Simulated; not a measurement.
The numbers below are computed, except where a source is named.
Neutral oganesson, configuration [Rn] 5f14 6d8 7s2 7p6 7d2 (a chosen configuration; the ground configuration is not known). Level of theory: non-relativistic Kohn-Sham, BP86, spin-polarised, spherical densities, point nucleus; open shells are filled with parallel spins first (spin-orbit coupling, left out, can overturn this in heavy ions); relativity is left out, which matters for an element this heavy (a radial shooting solver on a logarithmic mesh with Libxc functionals).

Normalised radial functions P(r) = r R(r), r in bohr:

r           7s up    7d up
0.00136    0.0330   0.0000
0.001888   0.0428   0.0000
0.002642   0.0544   0.0001
0.003668   0.0658   0.0002
0.005132   0.0748   0.0005
0.007124   0.0758   0.0011
0.00997    0.0614   0.0028
0.01384    0.0252   0.0065
0.01921   -0.0334   0.0140
0.02688   -0.0982   0.0283
0.03732   -0.1209   0.0497
0.05222   -0.0494   0.0727
0.0725     0.0965   0.0760
0.1014     0.1658   0.0304
0.1408    -0.0001  -0.0574
0.1955    -0.2188  -0.1050
0.2736    -0.0675  -0.0141
0.3798     0.2844   0.1308
0.5314     0.1138   0.0972
0.7377    -0.3940  -0.1250
1.032     -0.2655  -0.2341
1.433      0.4550  -0.0329
1.989      0.8269   0.3036
2.784      0.5774   0.5132
3.864      0.2120   0.5027
5.407      0.0383   0.3588
7.507      0.0032   0.1934
10.5       0.0001   0.0707
14.58      0.0000   0.0169

7s up: eigenvalue -21.601 eV, 6 radial nodes at r = 0.0161, 0.0588, 0.141, 0.290, 0.570, 1.18 bohr, <r> = 2.20 bohr, 90 % of the charge inside 3.11 bohr. 7d up: eigenvalue -1.629 eV, 4 radial nodes at r = 0.115, 0.282, 0.621, 1.48 bohr, <r> = 4.23 bohr, 90 % of the charge inside 6.63 bohr.

Run time: the calculation behind this needed 0.45 s of wall time on one thread (processor not recorded).
